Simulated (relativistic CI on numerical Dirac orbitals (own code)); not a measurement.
**One change at a time: Rg87+**

Base calculation: Dirac-Coulomb-Breit CI, separate exchange-only KLI orbitals for each configuration, model QED (radiative potential, 1s self-energy scaled to tabulated hydrogen-like ionisation energies up to Z = 110 and extrapolated), unscaled Slater integrals.

Configuration list (outside the closed core [Ne]): 3s²3p⁶3d⁶, 3s²3p⁵3d⁷, 3s²3p⁴3d⁸, 3s3p⁶3d⁷, 3p⁶3d⁸, 3s3p⁵3d⁸, 3s²3p⁶3d⁵4s, 3s²3p⁶3d⁵4p, 3s²3p⁴3d⁷4s, 3s²3p⁶3d⁵4d, 3s²3p⁵3d⁶4s, 3s²3p⁶3d⁵4f, 3s²3p⁴3d⁷4p, 3s²3p⁶3d⁴4s², 3s²3p⁵3d⁶4p, 3s²3p⁴3d⁷4d, 3s²3p⁶3d⁴4s4p, 3s3p⁵3d⁷4s, 3s²3p⁶3d⁵5s, 3s²3p⁵3d⁵4s², 3s²3p⁶3d⁵5p, 3s3p⁶3d⁶4s, 3s²3p⁶3d⁵5f, 3s3p⁶3d⁶4p, 3p⁶3d⁷4s, 3s3p⁶3d⁵4s², 3s²3p⁶3d⁵6s, 3s²3p⁶3d⁵6p, 3p⁶3d⁶4s². Levels of other configurations are missing.

The lowest level and the first level of each name with at least 55 % of one term (blank where a level has no safe partner in the second run):

```csv
Level,Base (eV),Shift (eV)
3s²3p⁶3d⁶ ³F4,0.00,0.00
3s²3p⁶3d⁶ ³P0,52.84,-0.01
3s²3p⁶3d⁶ ³H6,469.66,0.00
3s²3p⁶3d⁶ ³G5,471.74,0.00
3s²3p⁶3d⁶ ³F3,517.82,-0.01
3s²3p⁶3d⁶ ³P1,519.14,-0.01
3s²3p⁶3d⁶ ⁵D2,932.24,0.00
3s²3p⁶3d⁶ ⁵D0,936.50,0.00
3s²3p⁶3d⁶ ³H5,943.58,0.00
3s²3p⁶3d⁶ ¹I6,945.93,+0.01
3s²3p⁵3d⁷ ³P°0,1043.71,-1.04
3s²3p⁶3d⁶ ¹S0,1058.39,-0.01
3s²3p⁵3d⁷ ³F°4,1070.87,-1.04
3s²3p⁵3d⁷ ⁵G°5,1494.84,-1.03
3s²3p⁵3d⁷ ³I°7,1521.25,-1.03
3s²3p⁵3d⁷ ³H°6,1546.36,-1.03
```

At this charge energies of transitions that change n are usually good to better than 1 %, and those within a shell (Δn = 0) to a few per cent.

Task: One thing was changed in a second run, which moved the levels as shown. Which?
A. Breit term removed
B. QED terms removed
C. one mean potential for all configurations
D. configuration mixing switched off

Result: C. One mean potential for all configurations. One potential for all configurations removes the relaxation of the orbitals, which moves whole configurations and changes the integrals a little.

LS names give the leading component of a level, which can be under half, so a name can repeat, a term be missing and a line seem to break the LS rules.

Timing: of two timed runs behind this, the shorter took 14 s of wall time and the longer 15 s, on one thread (processor not recorded).
